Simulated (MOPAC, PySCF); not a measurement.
[W(CH3)6], neutral singlet in the gas phase. 

Cartesian coordinates (Å):
```xyz
25

W      0.0710    -0.0783     0.1763
C     -1.3545     1.5040    -0.3497
H     -2.3019     1.3559     0.1969
H     -1.5759     1.6474    -1.4151
H     -0.8834     2.4276     0.0377
C      2.1227     0.1046     0.7217
H      2.2006    -0.5190     1.6351
H      2.3503     1.1468     1.0069
H      2.8811    -0.2348     0.0013
C     -1.0205    -0.8866    -1.5465
H     -1.9952    -1.1966    -1.1238
H     -0.5147    -1.7926    -1.9229
H     -1.2067    -0.2065    -2.3876
C      0.9831     0.9149    -1.5540
H      0.3068     1.2850    -2.3353
H      1.6356     0.1373    -1.9951
H      1.6294     1.7435    -1.2167
C     -0.0646    -2.1628     0.5966
H      0.6516    -2.7252    -0.0279
H     -1.0508    -2.6428     0.5170
H      0.2780    -2.2337     1.6486
C     -0.6955     0.5580     2.0598
H     -0.7025     1.6360     2.2773
H     -0.0287     0.0557     2.7895
H     -1.7153     0.1624     2.2100
```
Charge 0, spin multiplicity 1.

All levels are single points at this geometry (r2SCAN-D4/def2-SVP); Pople sets use spherical d functions. Orbital energies aren't observables, and empty levels follow the basis.

| level | HOMO (eV) | LUMO (eV) | gap (eV) | dipole (D) | vertical IE, Delta-SCF (eV) |
|---|---|---|---|---|---|
| B3LYP-D3(BJ)/def2-TZVP in PySCF | -6.80 | -2.25 | 4.55 | 1.52 | – |
| PBE-D3(BJ)/def2-TZVP in PySCF | -5.82 | -2.93 | 2.89 | 1.60 | – |
| TPSSh-D3(BJ)/def2-TZVP in PySCF | -6.36 | -2.49 | 3.87 | 1.54 | – |
| B3LYP/6-311+G** (LANL2DZ on W) in PySCF | -6.90 | -2.43 | 4.46 | 1.45 | – |
| B3LYP/6-31G* (LANL2DZ on W) in PySCF | -6.65 | -2.14 | 4.51 | 1.37 | 8.45 |
| B3LYP/LANL2DZ in PySCF | -6.69 | -2.17 | 4.52 | 1.33 | – |
| BP86/6-31G* (LANL2DZ on W) in PySCF | -5.74 | -2.88 | 2.86 | 1.47 | – |
| M06-2X/6-31G* (LANL2DZ on W) in PySCF | -8.01 | -1.02 | 6.99 | 1.36 | – |
| PBE/6-31G* (LANL2DZ on W) in PySCF | -5.65 | -2.77 | 2.88 | 1.47 | 8.12 |
| SVWN5/6-31G* (LANL2DZ on W) in PySCF | -5.72 | -2.93 | 2.79 | 1.57 | 8.22 |
| HF/6-31G* (LANL2DZ on W) in PySCF | -9.70 | 1.63 | 11.33 | 1.07 | – |
| PM6 in MOPAC | -7.89 | 1.01 | 8.89 | 2.34 | – |
| PM7 in MOPAC | -10.55 | -0.48 | 10.07 | 2.31 | – |
